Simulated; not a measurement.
Species: Np+. Configuration: [Rn] 5f4 6d1 7s1. All-electron calculation, Dirac Kohn-Sham, LDA (Slater exchange, Perdew-Wang correlation), spin-unpolarised, spherical densities, finite nucleus; open shells fill j = l - 1/2 first; Fermi nuclear charge, rms radius 5.7436 fm. Program: a radial shooting solver on a logarithmic mesh with Libxc functionals.

Normalised radial functions P(r) = r R(r) (large component), r in bohr:

r	5f5/2	6d5/2
0.002233	0.0000	0.0000
0.003609	0.0000	0.0002
0.005786	0.0000	0.0006
0.009351	0.0001	0.0021
0.01499	0.0006	0.0071
0.02423	0.0031	0.0220
0.03884	0.0140	0.0561
0.06277	0.0557	0.1090
0.1006	0.1708	0.1187
0.1626	0.3682	-0.0201
0.2607	0.4288	-0.1775
0.4214	0.0126	0.0152
0.6755	-0.6599	0.2793
1.092	-0.8970	-0.0286
1.75	-0.6106	-0.5244
2.828	-0.2538	-0.6012
4.535	-0.0647	-0.3294
7.328	-0.0069	-0.0732
11.75	-0.0002	-0.0043

5f5/2: eigenvalue -10.663 eV, 1 radial node at r = 0.425 bohr, <r> = 1.39 bohr, 90 % of the charge inside 2.26 bohr. 6d5/2 (empty): eigenvalue -7.769 eV, 3 radial nodes at r = 0.155, 0.413, 1.06 bohr, <r> = 2.99 bohr, 90 % of the charge inside 4.59 bohr.

Run time: the calculation behind this took 0.22 s (wall time) on one thread (processor not recorded).
